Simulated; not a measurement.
The lead ion Pb4+, 78 electrons, occupied as [Xe] 4f14 5d9 6s1 (not the ground configuration).

Method: Dirac Kohn-Sham, LDA (Slater exchange, Perdew-Zunger correlation), spin-unpolarised, spherical densities, finite nucleus; open shells fill j = l - 1/2 first; Fermi nuclear charge, rms radius 5.5012 fm; computed with a radial shooting solver on a logarithmic mesh with Libxc functionals.

Energy parts (hartree):
total: -20907.3469
kinetic: 24304.4114
electron-nucleus: -52771.4918
Hartree: 7937.0027
exchange-correlation: -377.2691

Orbitals (lengths in bohr, moments of r in powers of bohr; r(90%) holds 90 % of the orbital's charge):
orbital  occ.  eigenvalue (hartree)  r(90%)      <r>  small-component weight
1s1/2       2             -3230.102  0.0294  0.01607                9.77e-02
2s1/2       2             -578.7591   0.105  0.06696                2.25e-02
2p1/2       2             -556.3046  0.0918  0.05489                2.27e-02
2p3/2       4             -475.9351   0.104  0.06381                1.99e-02
3s1/2       2             -140.2058   0.256   0.1741                7.58e-03
3p1/2       2             -129.9843   0.248   0.1645                7.54e-03
3p3/2       4             -112.0565   0.271   0.1808                6.74e-03
3d3/2       4             -95.08753   0.244   0.1570                6.63e-03
3d5/2       6             -91.26852   0.251   0.1619                6.42e-03
4s1/2       2             -33.03145   0.552   0.3844                2.62e-03
4p1/2       2             -28.59679   0.560   0.3854                2.52e-03
4p3/2       4             -24.19818   0.609   0.4202                2.21e-03
4d3/2       4             -16.93204   0.633   0.4247                2.01e-03
4d5/2       6             -16.11068   0.649   0.4358                1.93e-03
4f5/2       6              -6.69218   0.715   0.4505                1.57e-03
4f7/2       8              -6.50689   0.725   0.4568                1.54e-03
5s1/2       2              -6.97349    1.21   0.8511                7.12e-04
5p1/2       2              -5.44567    1.31   0.9069                6.27e-04
5p3/2       4              -4.60464    1.43   0.9959                5.31e-04
5d3/2       4              -2.46178    1.82    1.221                3.53e-04
5d5/2       5              -2.35721    1.88    1.259                3.33e-04
6s1/2       1              -1.84574    2.81    1.987                1.48e-04

The highest occupied level is 6s1/2 at -50.225 eV. The density falls to 0.001 e/bohr^3 at r = 3.23 bohr. The electron density at the nucleus is 2.725e+06 e/bohr^3.

Timing: the run behind this took 0.14 s of wall time on one thread of Arm Neoverse V2. The host was shared with other jobs, which can slow a run.
